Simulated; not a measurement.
Values are calculated unless marked as measured or tabulated.
All-electron atom: Cm3+ in [Rn] 5f7. Code: a radial shooting solver on a logarithmic mesh with Libxc functionals. Model: scalar-relativistic Kohn-Sham, PBEsol, spin-polarised, spherical densities, finite nucleus; open shells are filled with parallel spins first (spin-orbit coupling, left out, can overturn this in heavy ions); Fermi nuclear charge, rms radius 5.8153 fm.

Unscreened Slater integrals over Kohn-Sham orbitals (cm^-1). They are taken over the spin-up orbitals. Empty in this configuration: 6d.

integral    value
F0(5f,5f)  168180
F2(5f,5f)   83592
F4(5f,5f)   54502
F6(5f,5f)   39974
F0(5f,6p)  135410
F2(5f,6p)   60679
G2(5f,6p)   40234
G4(5f,6p)   29762
F0(5f,6s)  155100
G3(5f,6s)   49376
F0(5f,5d)  196440
F2(5f,5d)   93293
F4(5f,5d)   60128
G1(5f,5d)  110900
G3(5f,5d)   68549
G5(5f,5d)   48931
F0(5f,6d)  102140
F2(5f,6d)   34896
F4(5f,6d)   18800
G1(5f,6d)   19448
G3(5f,6d)   14987
G5(5f,6d)   11413
F0(6p,6p)  120530
F2(6p,6p)   66142
F0(6p,6s)  131420
G1(6p,6s)   81586
F0(6p,5d)  146880
F2(6p,5d)   48991
G1(6p,5d)   14167
G3(6p,5d)   13613
F0(6p,6d)   96405
F2(6p,6d)   46801
G1(6p,6d)   51227
G3(6p,6d)   32341
F0(6s,6s)  147640
F0(6s,5d)  173630
G2(6s,5d)   30006
F0(6s,6d)  100750
G2(6s,6d)   25145
F0(5d,5d)  244660
F2(5d,5d)  129570
F4(5d,5d)   88369
F0(5d,6d)  106770
F2(5d,6d)   23939
F4(5d,6d)   10218
G0(5d,6d)  4222.2
G2(5d,6d)  5500.7
G4(5d,6d)  4726.1
F0(6d,6d)   83883
F2(6d,6d)   45286
F4(6d,6d)   30454

Derived for the open shells (J is the average intra-shell exchange parameter used in DFT+U). 5f: F4/F2 = 0.652, F6/F2 = 0.478, J = (286 F2 + 195 F4 + 250 F6)/6435 = 6920 cm^-1.

Run time: the calculation behind this took 0.38 s on one thread (processor not recorded).
